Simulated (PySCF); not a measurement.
Isomers of C7H11BO, one conformer each; single-point electronic energies without zero-point terms and without any empirical dispersion term.

Level: PBE0/pcSseg-1 in PySCF, non-relativistic, each on one gas-phase PBE0-D3(BJ)/def2-SVP geometry that isn't relaxed in the solvent. The solvent is an IEF-PCM continuum (Bondi radii, 1.10 Å for H, scaled by 1.2). Specific hydrogen bonds and non-electrostatic terms are outside this model.

| isomer | relative energy, gas (kJ/mol) | dipole (D) |
| --- | --- | --- |
| `CCCBc1ccco1` | 0.0 | 1.62 |
| `C#C[C@H]1CCCB1OC` | 14.7 | 2.30 |
| `C#CB1CCC[C@H]1OC` | 161.3 | 0.99 |
| `C#C[C@@H]1BCC[C@@H]1OC` | 214.5 | 0.91 |
| `C#C[C@@H]1BCC[C@H]1OC` | 215.0 | 2.11 |

**Question.** How do the relative energies look in tetrahydrofuran (ε = 7.426)?

**Answer.** 
```csv
isomer,"relative energy, solvent (kJ/mol)",E(solvent) − E(gas) (kJ/mol),dipole in solvent (D)
`CCCBc1ccco1`,0.0,-10.4,2.01
`C#C[C@H]1CCCB1OC`,7.4,-17.6,2.87
`C#CB1CCC[C@H]1OC`,152.5,-19.2,1.37
`C#C[C@@H]1BCC[C@@H]1OC`,207.0,-17.8,1.37
`C#C[C@@H]1BCC[C@H]1OC`,204.0,-21.4,2.73
```

The lowest stays, but the order above it changes. Conformers: `[CH3:1][CH2:2][CH2:3][BH:4][c:5]1[cH:6][cH:7][cH:8][o:9]1` with C1–C2–C3–B4 67°, C2–C3–B4–C5 -158°, C3–B4–C5–C6 -176°; `[CH:1]#[C:2][C@H:3]1[CH2:4][CH2:5][CH2:6][B:7]1[O:8][CH3:9]` with C6–B7–O8–C9 4°, C2–C3–C4–C5 79°, C3–C4–C5–C6 42°, C4–C5–C6–B7 -30°, C5–C6–B7–O8 -173°; `[CH:1]#[C:2][B:3]1[CH2:4][CH2:5][CH2:6][C@H:7]1[O:8][CH3:9]` with C6–C7–O8–C9 -68°, C2–B3–C4–C5 -172°, B3–C4–C5–C6 -30°, C4–C5–C6–C7 40°, C5–C6–C7–O8 -164°; `[CH:1]#[C:2][C@@H:3]1[BH:4][CH2:5][CH2:6][C@@H:7]1[O:8][CH3:9]` with C6–C7–O8–C9 176°, C2–C3–B4–C5 -102°, C3–B4–C5–C6 9°, B4–C5–C6–C7 -28°, C5–C6–C7–O8 162°; `[CH:1]#[C:2][C@@H:3]1[BH:4][CH2:5][CH2:6][C@H:7]1[O:8][CH3:9]` with C6–C7–O8–C9 -77°, C2–C3–B4–C5 -146°, C3–B4–C5–C6 -11°, B4–C5–C6–C7 30°, C5–C6–C7–O8 -159°. `C#C[C@@H]1BCC[C@H]1OC` gains most from the continuum, while `C#C[C@H]1CCCB1OC` has the largest gas-phase dipole. The gains span 11.0 kJ/mol, the gas-phase energies 215.0 kJ/mol.

Timing: 10 timed runs behind this (PBE0/pcSseg-1 NMR shielding; inputs of 20 atoms) took 36 to 85 s of wall time each (median 65 s), on one thread of Arm Neoverse N1 or Arm Neoverse V1. The hosts were shared, so the times are rough.
